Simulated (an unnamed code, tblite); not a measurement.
Cost and result up the ladder for La(3-CNacac)3 (C18H18LaN3O6) (46 atoms). The state is a singlet with charge 0. Geometry: PBE-D4/def2-SVP.

Cartesian coordinates in Å:
```
La 0.003 -0.003 -0.003
O 1.527 -0.029 -1.889
C 2.217 0.767 -2.602
C 3.042 0.180 -3.720
C 2.246 2.189 -2.389
C 3.058 2.983 -3.253
N 3.728 3.640 -3.963
C 1.502 2.856 -1.355
C 1.610 4.356 -1.230
O 0.749 2.242 -0.533
H 2.747 0.619 -4.696
H 4.116 0.427 -3.586
H 2.909 -0.916 -3.746
H 1.298 4.851 -2.172
H 0.980 4.706 -0.393
H 2.664 4.658 -1.060
O 0.794 -2.162 0.771
C 1.322 -2.703 1.794
C 1.624 -4.180 1.736
C 1.640 -1.974 2.993
C 2.231 -2.688 4.078
N 2.716 -3.275 4.975
C 1.397 -0.567 3.159
C 1.776 0.090 4.463
O 0.875 0.160 2.254
H 2.707 -4.364 1.898
H 1.098 -4.720 2.550
H 1.317 -4.585 0.756
H 2.859 -0.036 4.665
H 1.523 1.165 4.426
H 1.248 -0.393 5.311
O -1.761 -1.031 -1.312
C -3.028 -1.025 -1.425
C -3.649 -1.912 -2.476
C -3.887 -0.215 -0.604
C -5.295 -0.290 -0.822
N -6.456 -0.350 -1.001
C -3.406 0.667 0.425
C -4.404 1.466 1.227
O -2.172 0.808 0.700
H -4.356 -2.631 -2.013
H -4.247 -1.312 -3.191
H -2.856 -2.461 -3.016
H -5.122 0.794 1.740
H -3.873 2.087 1.970
H -5.012 2.112 0.560
```

The unnamed code on 2 threads of AMD EPYC 7R13 on a shared host and a share (18 GiB) of an NVIDIA H100 80GB HBM3. Times are rough, summed over both states, and most runs start from the orbitals of an earlier one. PBE0-D4/def2-TZVP serves as the yardstick here, not as an exact answer. The other state is a triplet.

In the def2 sets La takes a core potential; there is no spin–orbit coupling. The xTB rows come from tblite. Single mean-field runs in def2-TZVP are fitted with def2-universal-jkfit. HOMO above LUMO, or a gap near zero within one spin, warns that the state may not be the lowest or that an electron is smeared out.

xTB has no spin-polarisation term.

```json
{"level": "GFN2-xTB", "functions": "135"}
{"level": "GFN1-xTB", "functions": "153"}
{"level": "PBE-D4/def2-TZVP", "functions": "985", "wall time": "25 s"}
{"level": "PBE0-D4/def2-TZVP", "functions": "985", "wall time": "25 s"}
{"level": "r2SCAN-D4/def2-TZVP (with forces)", "functions": "985", "wall time": "40 s"}
```

(1) Estimate what each level gives for the vertical triplet (eV).

## Answers

(1) 
| level | vertical triplet (eV) | difference from PBE0-D4/def2-TZVP (eV) | remarks |
| --- | --- | --- | --- |
| GFN2-xTB | 2.44 | -0.77 | – |
| GFN1-xTB | 2.25 | -0.96 | – |
| PBE-D4/def2-TZVP | 3.06 | -0.15 | gap within one spin near zero (triplet) |
| PBE0-D4/def2-TZVP | 3.21 | 0.00 | – |
| r2SCAN-D4/def2-TZVP (with forces) | 3.06 | -0.14 | – |
